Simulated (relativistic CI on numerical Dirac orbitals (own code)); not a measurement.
**Db³⁸⁺: q coefficients and field-shift factors**

These numbers are calculated, not measured: Dirac-Coulomb-Breit CI, separate exchange-only KLI orbitals for each configuration, derivatives by finite differences, unscaled Slater integrals, QED left out (own radial code, finite nucleus).

Configurations in the expansion (outside the closed core [Kr] 4d10 4f14): 5s2.5p5, 5s.5p6, 5s2.5p4.5d, 5s2.5p4.5f, 5s.5p5.5d, 5s.5p5.5f. Double excitations out of closed p, d and f shells are left out; levels of such configurations are missing from the list, as are those of other unlisted configurations, and high levels can miss mixing partners.

With x = (α/α₀)² − 1 an excitation energy changes as ω = ω₀ + qx; K = 2q/ω₀ is the relative enhancement. Terms are leading LS components, so labels can repeat. The field-shift factor is F = δν/δ⟨r²⟩ for the transition from the lowest level.

Lowest level 5s2.5p5 2P°_3/2.

```
            Level  ω₀ (cm⁻¹)   q (cm⁻¹)      K  F (GHz/fm²)
5s2.5p4.5d 4D_3/2    1137756      69220  0.122          143
5s2.5p4.5d 4D_5/2    1157586      77750  0.134          143
5s2.5p4.5d 4P_1/2    1161470      79540  0.137         99.2
5s2.5p4.5d 2F_7/2    1169744      70490  0.121          139
5s2.5p4.5d 2D_3/2    1226640      75700  0.123          145
  5s2.5p5 2P°_1/2    1347913  2.163e+06   3.21        -2630
5s2.5p4.5d 2F_7/2    1373044     307300  0.448          189
5s2.5p4.5d 4F_9/2    1378268     306400  0.445          188
5s2.5p4.5d 2P_1/2    1410569     334500  0.474        -8.57
5s2.5p4.5d 2D_5/2    1466632     308100   0.42          201
5s2.5p4.5d 2P_3/2    1510320     318400  0.422          182
5s2.5p4.5d 2D_5/2    1535964     323300  0.421          165
    5s.5p6 2S_1/2    2187744  2.346e+06   2.15       -13400
5s2.5p4.5d 4D_1/2    2455896  2.244e+06   1.83        -2540
5s2.5p4.5d 4D_3/2    2489009  2.245e+06    1.8        -2490
5s2.5p4.5d 4F_5/2    2511707  2.237e+06   1.78        -2490
5s2.5p4.5d 2G_7/2    2519149  2.236e+06   1.77        -2490
5s2.5p4.5d 2D_5/2    2622284  2.195e+06   1.67        -2410
5s2.5p4.5d 2P_3/2    2625682  2.204e+06   1.68        -2410
5s2.5p4.5d 2S_1/2    2627469    2.2e+06   1.67        -3240
5s2.5p4.5d 4D_7/2    2705825  2.481e+06   1.83        -2440
5s2.5p4.5d 2P_3/2    2734927  2.477e+06   1.81        -2430
5s2.5p4.5d 2G_9/2    2744253  2.471e+06    1.8        -2430
```

At this charge energies of transitions that change n are usually good to better than 1 %, and those within a shell (Δn = 0) to a few per cent.
